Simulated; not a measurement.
Cost and result up the ladder for (Et2Al-mu-PH2)2 (C₈H₂₄Al₂P₂) (36 atoms). Total charge 0; singlet. Geometry: PBE-D4/def2-SVP.

```xyz
36

Al   -1.747    0.280   -1.039
C    -2.524   -1.213   -2.094
C    -1.814   -2.569   -1.963
C    -2.411    2.152   -0.956
C    -1.615    3.107   -0.052
P    -1.219   -0.456    1.267
Al    1.225   -0.145    1.084
C     2.171   -1.882    1.250
C     1.589   -3.049    0.437
C     1.749    1.564    1.954
C     3.106    2.114    1.480
P     0.714    0.344   -1.286
H    -3.595   -1.311   -1.802
H    -2.545   -0.892   -3.161
H    -2.286   -3.365   -2.580
H    -1.812   -2.938   -0.915
H    -0.749   -2.513   -2.278
H    -2.439    2.545   -1.998
H    -3.477    2.119   -0.633
H    -0.553    3.190   -0.367
H    -2.026    4.140   -0.046
H    -1.603    2.765    1.006
H    -1.869    0.251    2.324
H    -1.633   -1.787    1.581
H     2.200   -2.146    2.333
H     3.236   -1.712    0.968
H     1.581   -2.832   -0.653
H     2.159   -3.995    0.569
H     0.538   -3.269    0.721
H     1.766    1.396    3.056
H     0.949    2.321    1.788
H     3.935    1.401    1.677
H     3.112    2.312    0.386
H     3.381    3.069    1.979
H     1.254   -0.566   -2.246
H     1.253    1.568   -1.789
```

The program on 4 threads of Intel Xeon 6975P-C on a shared host. Times are rough, and most runs start from the orbitals of an earlier one. PBE0-D4/def2-TZVP serves as the yardstick here, not as an exact answer. Differences are given only for rows in sets of like size (and for xTB, whose basis is part of the method), since another set adds its own error. Binding counts from free atoms at the same level (Al doublet, C triplet, P quartet, H doublet; other spins of the atoms weren't run), without zero-point energy or a counterpoise term.

B3LYP takes the VWN-RPA correlation. Correlated methods freeze 28 core orbitals. The rows differ in basis, and correlated rows in double-zeta sets carry the largest basis error.

Correlated methods converge slowly with the basis, most of all in double-zeta sets.

```json
{"level": "PBE-D4/def2-TZVP", "functions": "540", "binding energy per atom (eV)": "3.82", "difference from PBE0-D4/def2-TZVP (eV)": "0.03"}
{"level": "PBE-D4/def2-SVP", "functions": "304", "binding energy per atom (eV)": "3.84", "difference from PBE0-D4/def2-TZVP (eV)": "–"}
{"level": "B3LYP-D4/6-31G", "functions": "172", "binding energy per atom (eV)": "3.68", "difference from PBE0-D4/def2-TZVP (eV)": "–"}
{"level": "PBE0-D4/def2-SVP", "functions": "304", "binding energy per atom (eV)": "3.81", "difference from PBE0-D4/def2-TZVP (eV)": "–"}
{"level": "MP2/def2-SVP", "functions": "304", "binding energy per atom (eV)": "3.60", "difference from PBE0-D4/def2-TZVP (eV)": "–"}
{"level": "HF/6-31G", "functions": "172", "binding energy per atom (eV)": "2.66", "difference from PBE0-D4/def2-TZVP (eV)": "–"}
{"level": "PBE0-D4/def2-TZVP (with forces)", "functions": "540", "binding energy per atom (eV)": "3.78", "difference from PBE0-D4/def2-TZVP (eV)": "0.00"}
{"level": "r2SCAN-D4/def2-TZVP", "functions": "540", "binding energy per atom (eV)": "3.77", "difference from PBE0-D4/def2-TZVP (eV)": "-0.01"}
```

Problem. Estimate how long each takes.

Solution. HF/6-31G 2.7 s; PBE-D4/def2-SVP 4.2 s; B3LYP-D4/6-31G 4.2 s; PBE0-D4/def2-SVP 10 s; MP2/def2-SVP 12 s; PBE-D4/def2-TZVP 13 s; r2SCAN-D4/def2-TZVP 18 s; PBE0-D4/def2-TZVP (with forces) 46 s. On shared hardware such times vary by a factor of up to 3.
